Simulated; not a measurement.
The numbers below are computed, except where a source is named.
All-electron atom: the carbon ion C3+ in [He] 2s1 (the NIST ground configuration).

Code: a radial shooting solver on a logarithmic mesh with Libxc functionals. Model: Dirac Kohn-Sham, PBE, spin-unpolarised, spherical densities, point nucleus.

Energy parts (eV):
part                     energy
total                  -944.422
kinetic                 943.652
electron-nucleus      -2035.606
Hartree                 253.854
exchange-correlation   -106.321

Orbitals (lengths in bohr, moments of r in powers of bohr):
\begin{tabular}{lrrrr}
orbital & occ. & eigenvalue (eV) & <r> & small-component weight \\ \hline
1s1/2 & 2 & -331.8799 & 0.2693 & 4.27e-04 \\
2s1/2 & 1 & -56.1054 & 1.282 & 6.81e-05 \\
2p1/2 & 0 & -48.1154 & 1.197 & 6.03e-05 \\
2p3/2 & 0 & -48.0960 & 1.197 & 6.03e-05 \\
\end{tabular}

The highest occupied level is 2s1/2 at -56.105 eV. Summed over all electrons, <r^2> = 2.123 bohr^2, which gives a Langevin (diamagnetic) susceptibility term of -1.68 x 10^-6 cm^3/mol.

Time and hardware: the run behind this took 0.06 s on one thread (processor not recorded).
